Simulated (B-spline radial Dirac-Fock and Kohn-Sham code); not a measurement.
# Levels of muonic ¹⁰²Ru

Nucleus: ¹⁰²Ru, uniformly charged sphere, rms radius 4.4809 fm (measured, Angeli and Marinova 2013).

Method: the Dirac equation of a negative muon with reduced mass in the field of a spherical finite nucleus, with the Uehling potential to all orders; nuclear polarisation, deformation, hyperfine structure, self-energy, higher-order vacuum polarisation, relativistic recoil and electron screening are left out. Computed with a radial atomic solver.

| level | binding (keV) | point nucleus, no QED (keV) | vacuum polarisation (keV) | ⟨r⟩ (fm) |
| --- | --- | --- | --- | --- |
| 1s1/2 | 4256 | 5588 | 29.304 | 11.1 |
| 2s1/2 | 1217 | 1406 | 5.968 | 38.9 |
| 2p1/2 | 1400 | 1406 | 7.568 | 28.1 |
| 2p3/2 | 1371 | 1369 | 7.103 | 28.9 |
| 3s1/2 | 562.9 | 620.9 | 1.995 | 84.3 |
| 3p1/2 | 618.4 | 620.9 | 2.334 | 70.9 |
| 3p3/2 | 610.1 | 609.7 | 2.220 | 72.0 |
| 3d3/2 | 611.6 | 609.7 | 1.873 | 60.1 |
| 3d5/2 | 608.1 | 606.2 | 1.831 | 60.7 |
| 4d3/2 | 343.6 | 342.8 | 0.761 | 120.7 |
| 4d5/2 | 342.1 | 341.3 | 0.745 | 121.4 |
| 4f5/2 | 341.9 | 341.3 | 0.603 | 104.0 |
| 4f7/2 | 341.2 | 340.6 | 0.597 | 104.3 |
| 5f5/2 | 218.7 | 218.4 | 0.286 | 182.2 |
| 5f7/2 | 218.3 | 218.1 | 0.283 | 182.6 |
| 5g7/2 | 218.3 | 218.1 | 0.220 | 159.4 |
| 5g9/2 | 218.1 | 217.8 | 0.219 | 159.7 |
| 6g7/2 | 151.6 | 151.4 | 0.117 | 255.2 |
| 6g9/2 | 151.4 | 151.3 | 0.116 | 255.5 |
| 6h9/2 | 151.4 | 151.3 | 0.085 | 226.4 |
| 6h11/2 | 151.3 | 151.2 | 0.085 | 226.6 |

Q: By how much does the finite nuclear size lower the 1s binding energy?

A: By 1362 keV, 24.37 % of the point-nucleus value (point value plus vacuum polarisation less the binding energy). The 1s orbit has ⟨r⟩ = 11.1 fm.
